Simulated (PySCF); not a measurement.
Precursor series Mo OH-CH3. Gas-phase values, no solvent. One relaxed conformer stands for each flexible species; it need not be the lowest.

The charge on the central atom (Mulliken) from two functionals at the same geometries (BP86-D3(BJ)/def2-SVP), both in PySCF: PBE-D3(BJ)/def2-TZVP and B3LYP-D3(BJ)/def2-TZVP. B3LYP has the VWN-RPA correlation part, as in Gaussian. 

| species | PBE-D3(BJ)/def2-TZVP (e) | B3LYP-D3(BJ)/def2-TZVP (e) |
|---|---|---|
| 0 of 6 OH replaced by CH3 | 1.38 | 1.70 |
| 1 of 6 OH replaced by CH3 | 1.31 | 1.60 |
| 2 of 6 OH replaced by CH3 ([Mo(OH)4(CH3)2]) | 1.20 | 1.46 |
| 3 of 6 OH replaced by CH3 | 1.21 | 1.44 |
| 4 of 6 OH replaced by CH3 ([Mo(OH)2(CH3)4]) | 1.15 | 1.34 |
| 5 of 6 OH replaced by CH3 ([Mo(OH)(CH3)5]) | 1.02 | 1.19 |
| 6 of 6 OH replaced by CH3 ([Mo(CH3)6]) | 0.88 | 1.04 |

Over these rows, drawn at random from the members with no instability flagged (it was tested for open shells, ions and some series alone), PBE minus B3LYP-D3(BJ): mean -0.23 e, from -0.32 e to -0.16 e.
